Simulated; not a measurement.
Reactions of C₂H₈S₂Si (`CCSS[SiH3]`).

Computed with an electronic-structure code on PBE0-D4/def2-TZVP structures; ΔE is electronic, products minus reactants. CCSD(T)/CBS adds triple-zeta CCSD(T) − MP2 to the extrapolated MP2 energy (def2 sets, frozen cores). This one scheme is used for every species. Functionals use def2-TZVPP. B3LYP here is the variant with VWN-RPA as its local correlation; programs differ in this. For Ge outer-core shells are correlated without core-valence functions, which leaves a few kJ/mol of doubt a bond. Scalar relativity is left out up to krypton. Each species was taken in one conformer, which may not be the lowest.

```csv
reaction,B3LYP-D4 (kcal/mol),B2PLYP (kcal/mol)
`CCSS[SiH3]` + `[NH2][GeH3]` → `[SiH3][NH][GeH3]` + `CCSS`,0.8,0.1
`CCSS[SiH3]` + `OCF` → `CCOCF` + `[SiH3]SS`,9.0,8.3
`CCSS[SiH3]` + `COB(C)O` → `CCB(O)OC` + `CSS[SiH3]`,3.9,3.7
`CCSS[SiH3]` + `NC(O)(O)F` → `OC(O)(F)N[SiH3]` + `CCSS`,3.9,3.4
`CCSS[SiH3]` + `NBF` → `FBN[SiH3]` + `CCSS`,4.2,3.3
`CCSS[SiH3]` + `CCC(C)C(=O)O` → `CCOC(=O)C(C)CC` + `[SiH3]SS`,9.2,9.0
`CCSS[SiH3]` + `OBF` → `FBO[SiH3]` + `CCSS`,-6.4,-7.7
`CCSS[SiH3]` + `[NH2][Al]([NH2])[OH]` → `C[NH][Al]([NH2])[OH]` + `CSS[SiH3]`,11.3,11.5
`CCSS[SiH3]` + `O[SiH2]N[SiH3]` → `[SiH3]N[SiH2]O[SiH3]` + `CCSS`,-12.1,-12.1
```

**Question.** Give the CCSD(T)/CBS values in the same order. (An estimate is asked.)

**Answer.** Computed: 0.9, 10.0, 3.9, 4.2, 4.0, 10.1, -6.0, 12.7, -11.1 kcal/mol.

Largest T1 diagnostic: 0.013, for `OBF`.

Wall-clock times of runs on species here (5 to 23 atoms): PBE0-D4/def2-TZVPP single point (22 runs), 0.45 to 12 s each on 2 to 5 threads, plus one NVIDIA H100 GPU for 4 of the runs; PBE0-D4/def2-TZVP vibrational analysis (15 runs), 11 s to 9.5 min each on 2 to 4 threads. They ran on various AMD EPYC, Arm Neoverse and Intel Xeon processors (where recorded). Some hosts and some GPUs were shared with other jobs. The program was a development build.
